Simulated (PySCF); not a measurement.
Job file and geometry (Å, from GFN2-xTB) of an NMR shielding run on `InChI=1S/C4H7NS2Si/c1-8-6-3-4(2-5)7-8/h4,8H,3H2,1H3/t4-,8-/m1/s1`, GIAO PBE0/pcSseg-1 NMR shielding, non-relativistic, gas phase in PySCF; density fitting, a coarse starting grid and PySCF grid level 2 are the driver's defaults:

```
$ OMP_NUM_THREADS=1 python probes_run.py task.json out

{"job": {"kind": "nmr", "xc": "PBE0", "basis": "pcSseg-1"}, "charge": 0, "multiplicity": 1}
C     -2.745242    -0.165754     0.259901
Si    -0.952338     0.026093     0.819221
S      0.054465     1.695958    -0.102509
C      1.278536     0.719251    -1.047149
C      1.697645    -0.546291    -0.315872
C      2.352893    -0.263168     0.933302
N      2.830950    -0.041296     1.947402
S      0.231047    -1.603050     0.033675
H     -3.332813     0.681058     0.598085
H     -3.181028    -1.065877     0.680752
H     -2.832017    -0.224013    -0.822778
H     -0.733918     0.106750     2.255627
H      2.135651     1.374787    -1.204586
H      0.834656     0.464072    -2.009876
H      2.357100    -1.150532    -0.946960
```

**Question.** Write the output of this run.

**Answer.** 
```
coarse grid: 14624 points
cycle   1  E = -1296.4629471424  dE =  1.033e+00  |g| = 5.456e-01  |ddm| = 3.796e+00
cycle   2  E = -1296.2776385657  dE =  1.853e-01  |g| = 1.071e+00  |ddm| = 1.475e+00
cycle   3  E = -1296.5329371431  dE = -2.553e-01  |g| = 1.761e-01  |ddm| = 9.590e-01
cycle   4  E = -1296.5397803483  dE = -6.843e-03  |g| = 4.392e-02  |ddm| = 1.768e-01
cycle   5  E = -1296.5401927595  dE = -4.124e-04  |g| = 1.093e-02  |ddm| = 4.839e-02
cycle   6  E = -1296.5402229759  dE = -3.022e-05  |g| = 2.709e-03  |ddm| = 1.533e-02
cycle   7  E = -1296.5402244623  dE = -1.486e-06  |g| = 1.060e-03  |ddm| = 4.280e-03
final grid: 128848 points
cycle   8  E = -1296.5906444118  dE = -2.242e-05  |g| = 9.839e-03  |ddm| = 3.008e-02
cycle   9  E = -1296.5906246047  dE =  1.981e-05  |g| = 1.311e-02  |ddm| = 2.251e-02
cycle  10  E = -1296.5906679759  dE = -4.337e-05  |g| = 1.316e-03  |ddm| = 1.412e-02
cycle  11  E = -1296.5906683479  dE = -3.720e-07  |g| = 5.332e-04  |ddm| = 1.609e-03
cycle  12  E = -1296.5906684038  dE = -5.593e-08  |g| = 1.486e-04  |ddm| = 4.130e-04
cycle  13  E = -1296.5906684088  dE = -4.970e-09  |g| = 3.394e-05  |ddm| = 1.524e-04
cycle  14  E = -1296.5906684091  dE = -2.822e-10  |g| = 7.001e-06  |ddm| = 3.898e-05
converged SCF energy = -1296.5906684091

GIAO shielding tensors (ppm)
atom      isotropic    diamagn.    paramagn.     s11        s22        s33       span
  0 C      185.410     253.322     -67.912    175.603    187.465    193.162     17.560
  1 Si     320.960     879.214    -558.254    269.883    341.672    351.326     81.442
  2 S      630.161    1058.178    -428.016    467.772    605.966    816.746    348.974
  3 C      142.265     250.154    -107.888    111.228    148.277    167.292     56.064
  4 C      145.956     253.364    -107.408    115.917    154.612    167.340     51.423
  5 C       64.956     261.953    -196.997    -58.862    -44.266    297.994    356.856
  6 N      -43.109     339.379    -382.489   -217.918   -172.105    260.695    478.614
  7 S      525.127    1058.656    -533.529    341.419    430.993    802.970    461.551
  8 H       30.944      28.504       2.440     26.021     28.179     38.632     12.610
  9 H       31.068      28.676       2.392     25.859     28.392     38.954     13.095
 10 H       31.157      30.547       0.610     26.416     29.554     37.501     11.084
 11 H       25.725      29.276      -3.551     21.982     23.161     32.033     10.052
 12 H       28.469      29.618      -1.149     22.150     26.410     36.848     14.698
 13 H       28.675      31.010      -2.335     22.812     26.560     36.653     13.841
 14 H       27.786      29.142      -1.357     23.081     24.334     35.942     12.861
```

**Question.** Turn these shieldings into chemical shifts. Scale: $^{13}$C (σ = 186.93 ppm) and $^{29}$Si (σ = 349.16 ppm) and $^{1}$H (σ = 31.72 ppm) vs TMS; CS2 for $^{33}$S (σ = 503.73 ppm); $^{15}$N (σ = 267.73 ppm) against NH3 (reference shieldings calculated alike).

**Answer.** Averaging equivalent atoms: C 5: 122.0; C 3: 44.7; C 4: 41.0; C 0: 1.5; Si 1: 28.2; S 7: -21; S 2: -126; N 6: 310.8; H 11: 5.99; H 14: 3.93; H 12: 3.25; H 13: 3.04; H 8/9/10: 0.66 ppm. Experimental scales use liquid or dissolved standards, which lie at an offset from isolated NH3 (liquid NH3: subtract about 20 ppm). Unscaled 15N shifts of sp2 nitrogen come out 20 to 40 ppm too high even then.

Size and cost of the density-fitted run: 192 basis functions, 110 s wall time on 1 thread of an Intel Xeon, shared host; peak memory 0.9 GiB.
